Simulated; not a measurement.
The numbers below are computed, except where a source is named.
Spin polarisation of the 6p2 shell in the polonium ion Po2+. Start: [Hg] 6p(up 1, down 1); electrons of 6p are moved from spin down to spin up, other shells keep equal spins. Code: a radial shooting solver on a logarithmic mesh with Libxc functionals. Model: scalar-relativistic Kohn-Sham, PBE, spin-polarised, spherical densities, finite nucleus; Fermi nuclear charge, rms radius of each element as measured or else 0.836 A^(1/3) + 0.57 fm.

| moment (Bohr magnetons) | E - E(0) (eV) | e(6p up) (eV) | e(6p down) (eV) | 6s down minus up (eV) |
|---|---|---|---|---|
| 0 | 0.000 | -21.160 | -21.160 | 0.000 |
| 0.5 | -0.051 | -21.359 | -20.947 | 0.359 |
| 1 | -0.206 | -21.542 | -20.719 | 0.719 |
| 1.5 | -0.462 | -21.709 | -20.478 | 1.078 |
| 2 | -0.821 | -21.862 | -20.217 | 1.435 |

At moment 2 the spin-polarisation energy is -0.821 eV and the 6p exchange splitting 1.645 eV, that is 0.823 eV per Bohr magneton; E = -I m^2/4 would give I = 0.821 eV.

Run times: 5 timed runs behind this took 0.28 to 0.29 s of wall time each (median 0.29 s), on one thread (processor not recorded).
